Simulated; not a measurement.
Results of a calculation; reference values are marked as such.
Np V, 89 electrons, occupied as [Rn] 5f2 6f1 (not the ground configuration).

Level of theory: Dirac Kohn-Sham, PBE, spin-unpolarised, spherical densities, finite nucleus; open shells are shared between the two j in proportion to 2j + 1; Fermi nuclear charge, rms radius 5.7436 fm (a radial shooting solver on a logarithmic mesh with Libxc functionals).

Energy parts (eV):
part                       energy
total                  -785221.02
kinetic                 965851.51
electron-nucleus      -2025884.53
Hartree                 288044.25
exchange-correlation    -13232.25

Orbitals (lengths in bohr, moments of r in powers of bohr; r(max) is where P^2 peaks):
orbital      occ.  eigenvalue (eV)      <r^2>    r(max)   <1/r>
1s1/2           2        -118783.9  0.0002542  0.007972   124.8
2s1/2           2        -22318.34   0.003737   0.04778   31.65
2p1/2           2        -21554.17   0.002566   0.03397   31.64
2p3/2           4        -17515.70   0.003729   0.04303   23.07
3s1/2           2        -5692.260    0.02417    0.1349   11.51
3p1/2           2        -5339.254    0.02167    0.1247   11.42
3p3/2           4        -4406.153    0.02778    0.1427   9.158
3d3/2           4        -3840.396    0.02082    0.1097   9.062
3d5/2           6        -3652.153    0.02244    0.1144   8.610
4s1/2           2        -1497.382     0.1118    0.3001   4.935
4p1/2           2        -1336.740     0.1113    0.2958   4.828
4p3/2           4        -1092.086     0.1386    0.3305   4.050
4d3/2           4        -834.5506     0.1376    0.3181   3.871
4d5/2           6        -789.6808     0.1462    0.3280   3.712
4f5/2           6        -451.1610     0.1390    0.2783   3.450
4f7/2           8        -439.3528     0.1433    0.2827   3.390
5s1/2           2        -372.9577     0.4766    0.6217   2.199
5p1/2           2        -309.8152     0.5157    0.6387   2.090
5p3/2           4        -250.8530     0.6404    0.7101   1.803
5d3/2           4        -157.5852     0.8000    0.7643   1.587
5d5/2           6        -148.6974     0.8516    0.7873   1.528
6s1/2           2         -93.6840      2.156     1.300  0.9620
6p1/2           2         -74.0813      2.585     1.403  0.8706
6p3/2           4         -62.7059      3.238     1.570  0.7605
5f5/2    0.857143         -49.7963      1.733    0.9791   1.073
5f7/2     1.14286         -48.5999      1.796    0.9957   1.052
6d3/2           0         -38.1766      5.253     1.929  0.5914
6d5/2           0         -36.9078      5.575     1.990  0.5725
7s1/2           0         -33.9176      9.417     2.762  0.4436
6f5/2    0.428571         -18.0173      16.05     3.453  0.3360
6f7/2    0.571429         -17.8904      16.34     3.495  0.3332

The highest occupied level is 6f7/2 at -17.890 eV. The configuration is held as typed, so some empty levels lie below it. Summed over all electrons, <r^2> = 59.90 bohr^2, which gives a Langevin (diamagnetic) susceptibility term of -47.4 x 10^-6 cm^3/mol.

Run on one thread of a shared host, so times are rough (Arm Neoverse N1): 0.3 s of CPU time, 0.3 s wall, 15 iterations on 2266 mesh points.
